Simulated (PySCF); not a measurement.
**Assigning NMR signals**

Structure with atom numbers: `[O:1]=[CH:2][c:3]1[cH:4][cH:5][cH:6][o:7]1` (H(Xn): hydrogen on atom n).

Method: σ from GIAO-B97-2/pcSseg-2, coordinates at the PBE0-D3(BJ)/def2-TZVP level, in PySCF (no relativistic terms, isolated molecule, single conformer).

Scale: $^{13}$C (185.38 ppm) and $^{1}$H (31.64 ppm) vs TMS (reference shieldings calculated alike).

(1) Assign these signals to the numbered atoms. $^{13}$C{$^{1}$H} NMR (computed): δ 184.5 (CH), 161.7 (C), 153.5 (CH), 122.3 (CH), 119.1 (CH).

(2) Assign these signals to the numbered atoms. $^{1}$H NMR (300 MHz, computed): δ 10.14 (s, 1H), 7.70 (m, 1H), 7.56 (m, 1H), 6.80 (m, 1H).

Answers

(1) 
| δ (ppm) | atoms | environment | reason |
| --- | --- | --- | --- |
| 184.5 | C2 | aldehyde carbonyl carbon | the double bond to the heteroatom, with no lone-pair donor beside it, deshields it most |
| 161.7 | C3 | substituted aromatic carbon next to the ring oxygen | – |
| 153.5 | C6 | aromatic CH next to the ring oxygen | – |
| 122.3 | C4 | aromatic CH | – |
| 119.1 | C5 | aromatic CH | – |

(2) 
| δ (ppm) | atoms | environment | reason |
| --- | --- | --- | --- |
| 10.14 | H(C2) | hydrogen on an aldehyde carbonyl carbon | deshielded by the polar, anisotropic C=O bond |
| 7.70 | H(C6) | hydrogen on an aromatic CH next to the ring oxygen | the ring current deshields protons in the ring plane |
| 7.56 | H(C4) | hydrogen on an aromatic CH | ring-current deshielding |
| 6.80 | H(C5) | hydrogen on an aromatic CH | – |

Shifts are as computed. Against solution values, carbons near 30 ppm lie about +3 ppm off and those near 130 ppm about +7 ppm. Of 1309 compounds with measured shifts, 239 miss one by over three times the rms of a fit or turn the order of signals round; such compounds aren't used in these exercises. No couplings were computed; multiplicities are counted from neighbouring protons, with m where these are inequivalent, close in shift, in a saturated or five-membered ring or joined by F or P, and br s for small geminal =CH2 splittings.

The B97-2/pcSseg-2 NMR shielding run behind this (11 atoms in its input) needed 49 s of wall time on 2 threads of AMD EPYC, with a peak memory of 1.9 GiB. The host was shared with other jobs, which can slow a run.
